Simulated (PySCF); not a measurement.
Someone meant to run CCSD/STO-3G in PySCF on C5H9O2 (SMILES CC(=[OH+])C=C(C)O), charge +1, singlet, at a GFN2-xTB geometry.

PySCF was given this input:
```python
from pyscf import gto, scf, cc

mol = gto.Mole()
mol.atom = '''
C    -2.48553592    0.48909195    0.71341583
C    -1.22323691    0.15553164    0.01904527
O    -1.25536073   -0.16408523   -1.24201655
C    -0.00559831    0.17735760    0.69281024
C     1.22217629   -0.12344282    0.11028633
C     2.47256752   -0.07506497    0.89831110
O     1.27456341   -0.44971797   -1.14834985
H    -2.32769863    0.74201702    1.75626026
H    -3.17634971   -0.35487903    0.65755391
H    -2.97374805    1.33074930    0.21759676
H    -2.14528276   -0.15517639   -1.63306037
H    -0.01394516    0.44488625    1.73503409
H     3.14866694    0.67142209    0.47551487
H     2.29381265    0.16938546    1.93981243
H     2.98862140   -1.03573483    0.84440969
H     1.54321418   -0.50772800   -1.24586580
'''
mol.basis = 'sto-3g'
mol.charge = 1
mol.verbose = 4
mol.build()

mf = scf.RHF(mol)
mf.kernel()

mycc = cc.CCSD(mf)
mycc.kernel()
print('E(CCSD) = %.10f' % mycc.e_tot)
mf.analyze()
```

What the program printed (banner, timings and long lists left out):

```
PySCF version 2.14.0

[INPUT] verbose = 4
[INPUT] num. atoms = 16
[INPUT] num. electrons = 54
[INPUT] charge = 1
[INPUT] spin (= nelec alpha-beta = 2S) = 0
[INPUT] symmetry False subgroup None
[INPUT] Mole.unit = angstrom
[INPUT] Symbol           X                Y                Z      unit          X                Y                Z       unit  Magmom
[...]
nuclear repulsion = 320.16926014973
number of shells = 30
number of NR pGTOs = 132
number of NR cGTOs = 44
basis = sto-3g
ecp = {}

******** <class 'pyscf.scf.hf.RHF'> ********
method = RHF
initial guess = minao
damping factor = 0
level_shift factor = 0
DIIS = <class 'pyscf.scf.diis.CDIIS'>
diis_start_cycle = 1
diis_space = 8
diis_damp = 0
SCF conv_tol = 1e-09
SCF conv_tol_grad = None
SCF max_cycles = 50
direct_scf = True
direct_scf_tol = 1e-13
Set gradient conv threshold to 3.16228e-05
Initial guess from minao.
init E= -339.142709596791
[...]
cycle= 1 E= -335.205538029241  delta_E= 3.94  |g|= 0.604  |ddm|= 5.26
[...]
cycle= 2 E= -335.31896750269  delta_E= -0.113  |g|= 0.225  |ddm|= 1.06
[...]
cycle= 3 E= -335.334050764842  delta_E= -0.0151  |g|= 0.0469  |ddm|= 0.313
[...]
cycle= 4 E= -335.335016358067  delta_E= -0.000966  |g|= 0.0115  |ddm|= 0.0907
[...]
cycle= 5 E= -335.335076166834  delta_E= -5.98e-05  |g|= 0.00381  |ddm|= 0.0189
[...]
cycle= 6 E= -335.335087002866  delta_E= -1.08e-05  |g|= 0.00151  |ddm|= 0.00856
[...]
cycle= 7 E= -335.335088569032  delta_E= -1.57e-06  |g|= 0.000283  |ddm|= 0.00387
[...]
cycle= 8 E= -335.335088636399  delta_E= -6.74e-08  |g|= 7.48e-05  |ddm|= 0.000877
[...]
cycle= 9 E= -335.335088641428  delta_E= -5.03e-09  |g|= 2.41e-05  |ddm|= 0.000232
[...]
cycle= 10 E= -335.335088642012  delta_E= -5.83e-10  |g|= 7.84e-06  |ddm|= 8.54e-05
[...]
Extra cycle  E= -335.335088642053  delta_E= -4.12e-11  |g|= 3.5e-06  |ddm|= 1.61e-05
converged SCF energy = -335.335088642053

******** <class 'pyscf.cc.ccsd.CCSD'> ********
CC2 = 0
CCSD nocc = 27, nmo = 44
max_cycle = 50
direct = 0
conv_tol = 1e-07
conv_tol_normt = 1e-05
diis_space = 6
diis_start_cycle = 0
diis_start_energy_diff = 1e+09
Init t2, MP2 energy = -335.664573107591  E_corr(MP2) -0.329484465538573
Init E_corr(CCSD) = -0.329484465546356
cycle = 1  E_corr(CCSD) = -0.374695009424637  dE = -0.0452105439  norm(t1,t2) = 0.0869197
cycle = 2  E_corr(CCSD) = -0.394677728812992  dE = -0.0199827194  norm(t1,t2) = 0.0319481
cycle = 3  E_corr(CCSD) = -0.401914562839891  dE = -0.00723683403  norm(t1,t2) = 0.0192584
cycle = 4  E_corr(CCSD) = -0.406635495450073  dE = -0.00472093261  norm(t1,t2) = 0.00905292
cycle = 5  E_corr(CCSD) = -0.406174017711414  dE = 0.000461477739  norm(t1,t2) = 0.00438942
cycle = 6  E_corr(CCSD) = -0.406013002149214  dE = 0.000161015562  norm(t1,t2) = 0.00143218
cycle = 7  E_corr(CCSD) = -0.406041825442104  dE = -2.88232929e-05  norm(t1,t2) = 0.00058042
cycle = 8  E_corr(CCSD) = -0.40605206415192  dE = -1.02387098e-05  norm(t1,t2) = 0.000166878
cycle = 9  E_corr(CCSD) = -0.406056041592417  dE = -3.9774405e-06  norm(t1,t2) = 6.58239e-05
cycle = 10  E_corr(CCSD) = -0.40605694203773  dE = -9.00445313e-07  norm(t1,t2) = 3.05535e-05
cycle = 11  E_corr(CCSD) = -0.406055840208392  dE = 1.10182934e-06  norm(t1,t2) = 9.74052e-06
cycle = 12  E_corr(CCSD) = -0.406055152359308  dE = 6.87849084e-07  norm(t1,t2) = 4.13964e-06
cycle = 13  E_corr(CCSD) = -0.406054782328376  dE = 3.70030932e-07  norm(t1,t2) = 1.7933e-06
cycle = 14  E_corr(CCSD) = -0.406054677713215  dE = 1.04615161e-07  norm(t1,t2) = 8.76021e-07
cycle = 15  E_corr(CCSD) = -0.406054642645536  dE = 3.50676782e-08  norm(t1,t2) = 2.93528e-07
CCSD converged
E(CCSD) = -335.7411432846983  E_corr = -0.4060546426455364
E(CCSD) = -335.7411432847
**** SCF Summaries ****
Total Energy =                        -335.335088642052767
Nuclear Repulsion Energy =             320.169260149729837
One-electron Energy =                -1075.860019929147484
Two-electron Energy =                  420.355671137364823
Two-electron Coulomb Energy =          466.163125197352144
DFT Exchange-Correlation Energy =      -45.807454059987322
HOMO-LUMO gap [eV] =                    12.273181779993470
**** MO energy ****
[...]
 ** Mulliken pop on meta-lowdin orthogonal AOs  **
 ** Mulliken pop  **
 ** Mulliken atomic charges  **
charge of    0C =     -0.13399
charge of    1C =      0.32858
charge of    2O =     -0.06988
charge of    3C =     -0.14469
charge of    4C =      0.43016
charge of    5C =     -0.12791
charge of    6O =     -0.41729
charge of    7H =      0.08865
charge of    8H =      0.09131
charge of    9H =      0.09109
charge of   10H =      0.23794
charge of   11H =      0.08288
charge of   12H =      0.09651
charge of   13H =      0.08940
charge of   14H =      0.09547
charge of   15H =      0.26177

WARN: System has nonzero charge 1; the dipole moment is origin-dependent.
Location of origin: [0. 0. 0.]

Dipole moment(X, Y, Z, Debye): -1.97730,  0.61053,  1.40957
```

Why isn't this the intended calculation, and what should change?

Atom 16 was placed far too close to atom 7. The run ends without an error, but with the wrong result: -335.74114 Eh against -340.19709 Eh for the correct input (4.46 Eh). Signs: nuclear repulsion 320.17 Eh in place of 308.57 Eh. Mend: move it back to a bonding distance.
```diff
-H     1.54321418   -0.50772800   -1.24586580
+    H     2.17006599   -0.64308475   -1.47340301
 '''
```
